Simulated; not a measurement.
Neutral nobelium, 102 electrons, occupied as [Rn] 5f14 7s2.

Calculated with a radial shooting solver on a logarithmic mesh with Libxc functionals: scalar-relativistic Kohn-Sham, PBE, spin-unpolarised, spherical densities, finite nucleus; Fermi nuclear charge, rms radius 5.9 fm (estimated from 0.836 A^(1/3) + 0.57 fm).

Energy parts (eV):
| part | energy |
|---|---|
| total | -994349.05 |
| kinetic | 1228765.15 |
| electron-nucleus | -2572473.71 |
| Hartree | 364912.85 |
| exchange-correlation | -15553.34 |

Orbitals (lengths in bohr, moments of r in powers of bohr; <r^-3> diverges for s and p1/2; r(90%) holds 90 % of the orbital's charge):
orbital,occ.,eigenvalue (eV),<r^-3>,r(90%)
1s,2,-149938.0,-,0.0218
2s,2,-29212.54,-,0.0765
2p,6,-23256.10,74720,0.0770
3s,2,-7607.097,-,0.186
3p,6,-5991.164,18890,0.199
3d,10,-4807.525,1885,0.188
4s,2,-2046.092,-,0.386
4p,6,-1520.626,5241,0.426
4d,10,-1069.465,486.3,0.450
4f,14,-619.1130,112.7,0.451
5s,2,-471.9116,-,0.768
5p,6,-302.4368,1375,0.882
5d,10,-146.5807,107.5,1.04
5f,14,-5.8256,13.12,1.71
6s,2,-63.6491,-,1.72
6p,6,-25.6416,193.6,2.29
7s,2,-4.1150,-,5.64

The highest occupied level is 7s at -4.115 eV. The density falls to 0.001 e/bohr^3 at r = 4.95 bohr. The electron density at the nucleus is 1.637e+07 e/bohr^3 (large components only).

Run time: the calculation behind this took 0.21 s of wall time on one thread (processor not recorded).
